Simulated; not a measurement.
Born–Oppenheimer molecular dynamics of F₂H₄N₂Si (9 atoms, charge 0, multiplicity 1). It starts from a relaxed structure.

Level of theory: RKS BLYP-D4/def2-SVP.

```
ensemble        : NVT, Nosé–Hoover chain
time step       : 0.25 fs
steps asked     : 250
set temperature : 300 K
thermostat      : time constant 50 fs, chain length 1
seed            : 912198
```

First frame:

```xyz
9
Properties=species:S:1:pos:R:3
Si 0.034 0.057 -0.118
F 0.020 -0.249 1.490
N 1.691 0.133 -0.537
H 2.379 -0.439 -0.043
H 1.978 0.333 -1.497
N -0.761 1.477 -0.645
H -1.774 1.485 -0.781
H -0.401 2.400 -0.396
F -0.838 -1.173 -0.755
```

(1) What does the run give?

(2) What happens to the structure?

(3) How do temperature and energy run in time?

Answers

(1) The run went to its last step.

```yaml
steps_done: 250
time_covered: 62.5 fs
mean_temperature_over_the_second_half: 152 K
spread_of_the_potential_energy_over_the_second_half: 2.1 meV per atom
mean_potential_energy_of_the_second_half_above_the_start: 20.3 meV per atom
```

The conserved energy stayed within 0.019 meV per atom of its start (net change 0.016 meV per atom), so the integration is sound. The mean temperature of the second half is 49 % below the set value. A run of 0.062 ps of so small a system gives no equilibrium averages.

(2) The same pairs are bonded in the first frame and the last. Pairs count as bonded within 1.25 times the sum of covalent radii (0.12 Å more for H–H). The details hang on the random start.

(3) 
```tsv
time (fs)	T (K)	potential energy less start (eV)	conserved less start (meV/atom)
0.0	300	0.000	0.00
3.0	253	0.043	0.01
6.0	187	0.103	0.01
9.0	160	0.128	0.01
12.0	155	0.133	0.01
15.0	183	0.110	0.01
18.0	193	0.103	0.01
21.0	166	0.130	0.01
24.0	125	0.170	0.01
27.0	68	0.223	0.01
30.0	63	0.229	0.01
33.0	115	0.184	0.00
36.0	137	0.170	0.01
39.0	155	0.159	0.01
42.0	159	0.162	0.00
45.0	130	0.195	0.02
48.0	136	0.196	0.01
51.0	160	0.181	0.01
54.0	184	0.169	0.01
57.0	196	0.170	0.01
60.0	161	0.212	0.01
```

The run took 6 min on 2 threads of Arm Neoverse V1, on a shared host, peak memory 0.13 GiB.
